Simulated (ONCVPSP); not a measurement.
**Debugging a pseudopotential input (uranium (U), ONCVPSP 4.0.1)**

Command:

```bash
oncvpspr.x < U.dat > U.out
```

Input:

```
# ATOM AND REFERENCE CONFIGURATION
# atsym  z   nc   nv     iexc    psfile
  U 92.00   13    5  -001012      upf
#
#   n    l    f
    1    0    2.00
    2    0    2.00
    2    1    6.00
    3    0    2.00
    3    1    6.00
    3    2   10.00
    4    0    2.00
    4    1    6.00
    4    2   10.00
    4    3   14.00
    5    0    2.00
    5    1    6.00
    5    2   10.00
    5    3    3.00
    6    0    2.00
    6    1    6.00
    6    2    1.00
    7    0    2.00
#
# PSEUDOPOTENTIAL AND OPTIMIZATION
# lmax
    3
#
#   l,   rc,      ep,       ncon, nbas, qcut
    0    2.20    0.00    4    9    5.10
    1    3.05    0.00    3    5    4.70
    2    3.60    0.00    4    9    5.20
    3    1.45    0.00    4    9   13.50
#
# LOCAL POTENTIAL
# lloc, lpopt,  rc(5),   dvloc0
    4    3    1.40    2.00
#
# VANDERBILT-KLEINMAN-BYLANDER PROJECTORs
# l, nproj, debl
    0    2    0.60
    1    2    0.40
    2    2    1.00
    3    2    1.90
#
# MODEL CORE CHARGE
# icmod, fcfact, rcfact
    0    0.00    0.00
#
# LOG DERIVATIVE ANALYSIS
# epsh1, epsh2, depsh
   -3.00    5.00    0.02
#
# OUTPUT GRID
# rlmax, drl
    6.00    0.01
#
# TEST CONFIGURATIONS
# ncnf
    4
# nvcnf
#   n    l    f
    5
    5    3    3.00
    6    0    2.00
    6    1    6.00
    6    2    1.00
    7    0    1.00
#
    5
    5    3    3.00
    6    0    2.00
    6    1    6.00
    6    2    1.00
    7    0    0.00
#
    5
    5    3    3.00
    6    0    2.00
    6    1    6.00
    6    2    0.00
    7    0    0.00
#
    5
    5    3    2.00
    6    0    2.00
    6    1    6.00
    6    2    0.00
    7    0    0.00
#
```

This is an input that runs to its end, with one change: nbas of l = 1 set to 5. The unchanged file is no sound one. Note: no bound ghost flagged; GHOST(+) flagged for s at 48.6 eV, p3/2 at 69.2 eV.

Task: How does the run end?

Result: The program refuses the input: "test_data: must have ncon+3 <= nbas <= ncon+5, l= 1".

```
ONCVPSP  (Optimized Norm-Conservinng Vanderbilt PSeudopotential)
relativistic version 4.0.1

test_data: must have ncon+3 <= nbas <= ncon+5, l=   1
 for nproj=2
ERROR: test_data found   1 ERROR; stopping
```
